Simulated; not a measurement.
Results of a calculation; reference values are marked as such.
All-electron atom: Lv12+ in [Rn] 5f14 6d4 (not the ground configuration).

Level of theory: non-relativistic Kohn-Sham, PBE, spin-polarised, spherical densities, point nucleus; open shells are filled with parallel spins first (spin-orbit coupling, left out, can overturn this in heavy ions); relativity is left out, which matters for an element this heavy (a radial shooting solver on a logarithmic mesh with Libxc functionals).

Energy parts (Ry):
total: -88908.6320
kinetic: 88895.5746
electron-nucleus: -209083.1916
Hartree: 32533.7611
exchange-correlation: -1254.7761

Orbitals (lengths in bohr, moments of r in powers of bohr; <r^-3> diverges for s and p1/2; r(90%) holds 90 % of the orbital's charge):
1s up: occ. 1; eigenvalue (Ry) -11961.95; <r^2> 0.0002262; r(90%) 0.0231
1s down: occ. 1; eigenvalue (Ry) -11961.95; <r^2> 0.0002262; r(90%) 0.0231
2s up: occ. 1; eigenvalue (Ry) -2187.218; <r^2> 0.003416; r(90%) 0.0826
2s down: occ. 1; eigenvalue (Ry) -2187.189; <r^2> 0.003416; r(90%) 0.0826
2p up: occ. 3; eigenvalue (Ry) -2132.315; <r^2> 0.002493; r(90%) 0.0731; <r^-3> 57960
2p down: occ. 3; eigenvalue (Ry) -2132.292; <r^2> 0.002493; r(90%) 0.0731; <r^-3> 57960
3s up: occ. 1; eigenvalue (Ry) -607.2625; <r^2> 0.01988; r(90%) 0.192
3s down: occ. 1; eigenvalue (Ry) -607.2498; <r^2> 0.01988; r(90%) 0.192
3p up: occ. 3; eigenvalue (Ry) -579.0141; <r^2> 0.01794; r(90%) 0.185; <r^-3> 13770
3p down: occ. 3; eigenvalue (Ry) -579.0025; <r^2> 0.01794; r(90%) 0.185; <r^-3> 13770
3d up: occ. 5; eigenvalue (Ry) -526.1942; <r^2> 0.01330; r(90%) 0.164; <r^-3> 2566
3d down: occ. 5; eigenvalue (Ry) -526.1759; <r^2> 0.01330; r(90%) 0.164; <r^-3> 2566
4s up: occ. 1; eigenvalue (Ry) -185.3225; <r^2> 0.08263; r(90%) 0.384
4s down: occ. 1; eigenvalue (Ry) -185.3060; <r^2> 0.08262; r(90%) 0.384
4p up: occ. 3; eigenvalue (Ry) -171.2474; <r^2> 0.08113; r(90%) 0.383; <r^-3> 3967
4p down: occ. 3; eigenvalue (Ry) -171.2295; <r^2> 0.08112; r(90%) 0.383; <r^-3> 3967
4d up: occ. 5; eigenvalue (Ry) -144.7516; <r^2> 0.07644; r(90%) 0.378; <r^-3> 699.2
4d down: occ. 5; eigenvalue (Ry) -144.7295; <r^2> 0.07643; r(90%) 0.378; <r^-3> 699.2
4f up: occ. 7; eigenvalue (Ry) -107.3336; <r^2> 0.06413; r(90%) 0.357; <r^-3> 201.2
4f down: occ. 7; eigenvalue (Ry) -107.3125; <r^2> 0.06413; r(90%) 0.357; <r^-3> 201.2
5s up: occ. 1; eigenvalue (Ry) -57.67496; <r^2> 0.3058; r(90%) 0.732
5s down: occ. 1; eigenvalue (Ry) -57.63886; <r^2> 0.3057; r(90%) 0.732
5p up: occ. 3; eigenvalue (Ry) -51.36807; <r^2> 0.3190; r(90%) 0.752; <r^-3> 1157
5p down: occ. 3; eigenvalue (Ry) -51.33125; <r^2> 0.3188; r(90%) 0.751; <r^-3> 1156
5d up: occ. 5; eigenvalue (Ry) -39.82608; <r^2> 0.3504; r(90%) 0.797; <r^-3> 185.6
5d down: occ. 5; eigenvalue (Ry) -39.78508; <r^2> 0.3498; r(90%) 0.796; <r^-3> 185.6
5f up: occ. 7; eigenvalue (Ry) -24.77115; <r^2> 0.4285; r(90%) 0.904; <r^-3> 42.96
5f down: occ. 7; eigenvalue (Ry) -24.71438; <r^2> 0.4258; r(90%) 0.900; <r^-3> 43.12
6s up: occ. 1; eigenvalue (Ry) -20.99065; <r^2> 1.161; r(90%) 1.42
6s down: occ. 1; eigenvalue (Ry) -20.72799; <r^2> 1.153; r(90%) 1.42
6p up: occ. 3; eigenvalue (Ry) -18.61558; <r^2> 1.283; r(90%) 1.50; <r^-3> 286.8
6p down: occ. 3; eigenvalue (Ry) -18.33704; <r^2> 1.277; r(90%) 1.50; <r^-3> 291.3
6d up: occ. 4; eigenvalue (Ry) -14.52532; <r^2> 1.611; r(90%) 1.69; <r^-3> 40.45
6d down: occ. 0; eigenvalue (Ry) -14.23045; <r^2> 1.615; r(90%) 1.70; <r^-3> 40.70

The highest occupied level is 6d up at -197.63 eV. The density falls to 0.001 e/bohr^3 at r = 2.47 bohr. Spin moment in Bohr magnetons: 4. The electron density at the nucleus is 1.135e+06 e/bohr^3. The spin density at the nucleus is -5.504 e/bohr^3 (1s -0.117, 2s -0.323, 3s -0.499, 4s -0.079, 5s 0.886, 6s -5.371). Summed over all electrons, <r^2> = 31.06 bohr^2, which gives a Langevin (diamagnetic) susceptibility term of -24.6 x 10^-6 cm^3/mol.

Run time: the calculation behind this needed 0.28 s on one thread (processor not recorded).
